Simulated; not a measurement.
All-electron atom: Bk XXIV in [Xe] 4f14 5d6 (the NIST ground configuration). Method: scalar-relativistic Kohn-Sham, r2SCAN, spin-polarised, spherical densities, finite nucleus; open shells are filled with parallel spins first (spin-orbit coupling, left out, can overturn this in heavy ions); meta-GGA in the generalised Kohn-Sham scheme; Fermi nuclear charge, rms radius 5.82 fm (estimated from 0.836 A^(1/3) + 0.57 fm); computed with a radial shooting solver on a logarithmic mesh with Libxc functionals.

Normalised radial functions P(r) = r R(r), r in bohr:

```
   r/bohr * 5p down (the largest magnitude, 1.5, reaches the edge; | marks zero)
0.0007715                             *
 0.001005                             *
 0.001308                             *
 0.001703                             *
 0.002218                             *
 0.002911                             |*
 0.003791                             |*
 0.004936                             | *
 0.006428                             | *
  0.00837                             |  *
  0.01099                             |   *
  0.01431                             |     *
  0.01863                             |      *
  0.02426                             |       *
  0.03158                             |       *
  0.04113                             |     *
  0.05398                             |*
  0.07029                       *     |
  0.09153                  *          |
   0.1192                   *         |
   0.1552                            *|
   0.2021                             |           *
   0.2652                             |               *
   0.3454                             |    *
   0.4497              *              |
   0.5856  *                          |
   0.7625      *                      |
   0.9929                  *          |
    1.303                          *  |
    1.697                             *
     2.21                             *
```

5p down: eigenvalue -756.62 eV, 3 radial nodes at r = 0.0555, 0.158, 0.370 bohr, <r> = 0.643 bohr, 90 % of the charge inside 0.903 bohr.

The calculation behind this took 0.3 s (wall time) on one thread (processor not recorded).
